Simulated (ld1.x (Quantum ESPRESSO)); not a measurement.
Logarithmic derivatives: Mn, TM

* Element: Mn
* Generator: ld1.x (Quantum ESPRESSO) 7.5
* Type: norm-conserving Troullier–Martins (Kleinman–Bylander form)
* Functional: LDA (PZ)
* Relativity: scalar-relativistic
* Frozen core: [Ar]
* Valence charge: 7
* Reference configuration: 3d5 4s2 4p0
* Partial waves: 4p (bound, empty): rc 2.75 bohr; 3d (bound): rc 1.15 bohr; 4s (bound): rc 2.10 bohr
* Local potential: the s channel
* Core correction: a·sin(br)/r model core, default radius (core density twice the valence density)

The phase is arctan(r·u′/u) with u = r·R(r), unwrapped; energies in Ry, scanned from -3 to 5 Ry. A pole is an energy at which the radial function vanishes at the test radius. The pseudo phase is shifted by a multiple of π to meet the all-electron one at the reference energy, and phase errors are pseudo minus all-electron; the curves can meet again beyond the range given. Levels narrower than the energy grid can be missing from the lists of poles.

```json
{"channel": "s", "radius (bohr)": "3.00", "reference energy (Ry)": "-0.39", "poles, all-electron": "0.76", "poles, pseudo": "0.72, 5.00", "unbroken range about the reference energy with phases within 0.05 rad": "below 2.0", "phase error 1 Ry above the reference energy (rad)": "-0.006"}
{"channel": "p", "radius (bohr)": "3.00", "reference energy (Ry)": "-0.11", "poles, all-electron": "1.56", "poles, pseudo": "1.53", "unbroken range about the reference energy with phases within 0.05 rad": "below 3.7", "phase error 1 Ry above the reference energy (rad)": "-0.004"}
{"channel": "d", "radius (bohr)": "3.00", "reference energy (Ry)": "-0.52", "poles, all-electron": "-0.44, 3.00", "poles, pseudo": "-0.44, 3.87", "unbroken range about the reference energy with phases within 0.05 rad": "below 0.4", "phase error 1 Ry above the reference energy (rad)": "+0.063"}
```

Phases in the d channel:

| E (Ry) | all-electron | pseudo |
| --- | --- | --- |
| -3.00 | 1.381 | 1.382 |
| -2.52 | 1.365 | 1.365 |
| -2.04 | 1.342 | 1.343 |
| -1.56 | 1.307 | 1.309 |
| -1.08 | 1.241 | 1.245 |
| -0.60 | 0.495 | 0.510 |
| -0.12 | -1.850 | -1.837 |
| 0.36 | -2.049 | -2.005 |
| 0.84 | -2.518 | -2.314 |
| 1.32 | -3.799 | -3.236 |
| 1.80 | -4.394 | -4.154 |
| 2.28 | -4.582 | -4.452 |
| 2.76 | -4.677 | -4.579 |
| 3.24 | -4.743 | -4.650 |
| 3.72 | -4.803 | -4.699 |
| 4.20 | -4.873 | -4.739 |
| 4.68 | -4.987 | -4.774 |

The run behind this took 1.8 s of wall time on one thread (processor not recorded).
